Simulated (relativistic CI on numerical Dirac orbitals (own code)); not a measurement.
# Th53+: q coefficients and field-shift factors

Computed by Dirac-Coulomb-Breit CI, separate exchange-only KLI orbitals for each configuration, derivatives by finite differences, unscaled Slater integrals, QED left out (own radial code, finite nucleus).

CI space (outside the closed core [Ar] 3d10): 4s²4p⁶4d, 4s²4p⁶4f, 4s²4p⁵4d², 4s²4p⁵4d4f, 4s4p⁶4d², 4s4p⁶4d4f. Double excitations out of closed p, d and f shells are left out; levels of such configurations are missing from the list, as are those of other unlisted configurations, and high levels can miss mixing partners.

With x = (α/α₀)² − 1 an excitation energy changes as ω = ω₀ + qx; K = 2q/ω₀ is the relative enhancement. Terms are leading LS components, so labels can repeat. The field-shift factor is F = δν/δ⟨r²⟩ for the transition from the lowest level.

Lowest level 4s²4p⁶4d ²D3/2.

```csv
Level,ω₀ (cm⁻¹),q (cm⁻¹),K,F (GHz/fm²)
4s²4p⁶4d ²D5/2,436399,450300,2.06,28.9
4s²4p⁵4d² ⁴D°3/2,1716210,114300,0.133,41.8
4s²4p⁵4d² ⁴D°1/2,1731222,134400,0.155,44.4
4s²4p⁵4d² ⁴F°5/2,1755875,119800,0.136,41.3
4s²4p⁵4d² ²G°7/2,1769406,112200,0.127,38.3
4s²4p⁵4d² ²P°3/2,1862107,127500,0.137,42.9
4s²4p⁵4d² ⁴D°5/2,2119977,559800,0.528,68.9
4s²4p⁵4d² ⁴G°9/2,2152180,560000,0.52,65
4s²4p⁵4d² ⁴F°7/2,2161202,565700,0.524,68.1
4s²4p⁵4d² ⁴D°3/2,2184456,568800,0.521,71.2
4s²4p⁵4d² ⁴P°5/2,2189116,566100,0.517,70
4s²4p⁵4d² ²H°11/2,2201104,562000,0.511,65.1
4s²4p⁵4d² ²G°7/2,2208641,559900,0.507,69.9
```

At this charge energies of transitions that change n are usually good to better than 1 %, and those within a shell (Δn = 0) to a few per cent.
